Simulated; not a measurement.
Isomers of CH$_{6}$FGeNSi, relaxed with PBE0-D4/def2-TZVP; electronic energies, one conformer each and not always the lowest. Functionals use def2-TZVPP; CBS adds triple-zeta CCSD(T) − MP2 to the MP2 limit of def2-TZVPP and def2-QZVPP.

Outer-core shells of Ge are correlated without core-valence functions. Scalar relativity is left out up to krypton. Spin–orbit coupling is left out.

Q: Order them by energy at frozen-core CCSD(T)/CBS, lowest first. (Best estimate.)
A. `N[Si@H]1[GeH2][C@@H]1F`
B. `N[C]1(F)[SiH2][GeH2]1`
C. `N[Si]1(F)[CH2][GeH2]1`
D. `F[SiH]1C[N]1[GeH3]`
E. `F[SiH]1C[NH][GeH2]1`
F. `[F][GeH2]/[N]=C/[SiH3]`

A: C (0.0 kcal/mol), E (15.3 kcal/mol), D (20.5 kcal/mol), F (42.0 kcal/mol), A (64.0 kcal/mol), B (84.0 kcal/mol).

Q: How do ωB97M-V, PBE0-D4, B2PLYP, B3LYP-D4 place them (kcal/mol, against `N[Si]1(F)[CH2][GeH2]1`)? (An estimate is asked.)

A: Computed: 
```
                  isomer  ωB97M-V  PBE0-D4  B2PLYP  B3LYP-D4
    `F[SiH]1C[N]1[GeH3]`     19.5     21.7    18.4      19.0
   `F[SiH]1C[NH][GeH2]1`     14.7     14.3    14.7      14.4
`N[Si@H]1[GeH2][C@@H]1F`     62.7     60.6    63.0      61.1
 `N[C]1(F)[SiH2][GeH2]1`     82.0     78.8    82.9      80.0
`[F][GeH2]/[N]=C/[SiH3]`     41.5     44.7    37.8      37.4
```

B3LYP here is the variant with VWN-RPA as its local correlation; programs differ in this.

Wall times of runs on species here (11 atoms): PBE0-D4/def2-TZVPP single point (6 runs), 2.8 to 4.7 s each; B97M-V/def2-TZVPP single point (2 runs), 12 s each; PBE0-D4/def2-TZVP relaxation (6 runs), 26 to 77 s each; CCSD(T)/def2-TZVPP single point (6 runs), 3 to 6.6 min each. They ran on 4 threads of various AMD EPYC and Arm Neoverse processors (where recorded). Some hosts were shared, so the times are rough. The program was a development build.
